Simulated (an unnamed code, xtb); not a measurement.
One start relaxed at several levels (xtb for GFN2-xTB, else the unnamed code in def2-TZVP; the unnamed code runs restricted): Ti(OH)4 (intended: SMILES [OH][Ti]([OH])([OH])[OH]), bond O8-H9 stretched by 0.9 A.

```xyz
9

Ti    -0.0504    -0.0521    -0.1262
O     -0.1456     0.2498    -1.8226
H     -0.3080     0.9769    -2.4257
O      0.3734     1.3873     0.7451
H     -0.2100     1.8653     1.3416
O     -1.5979    -0.5673     0.4798
H     -1.9278    -1.4704     0.4682
O      1.1176    -1.2888     0.2309
H      2.7489    -1.1008     1.1089
```
Charge 0, spin multiplicity 1.

Bonds are judged by distance (1.2 times the sum of covalent radii, 1.32 for bridging hydrogen, 1.5 where pieces are held stiffly; atoms across a flat four-ring of two O, N, S or halogen bridges, and doubly bridged s-block atoms, are not joined).

```csv
level,first stationary point,lowering from it (kcal/mol),final structure,point group,O–Ti bonds (Å),O–H bonds (Å),lowest mode (cm⁻¹),"rough cost (core-s, shared machine)"
GFN2-xTB,minimum,0.0,same bonds,S4,1.733 to 1.734,0.961,116,-
PBE,minimum,0.0,same bonds,C1,1.820 to 1.828,0.969 to 0.970,76,500
PBE0,minimum,0.0,same bonds,C1,(withheld),(withheld),74,700
```

Question: Estimate the withheld PBE0 entries.

Answer: 
- PBE0, O–Ti bonds (Å): 1.798 to 1.805
- PBE0, O–H bonds (Å): 0.958
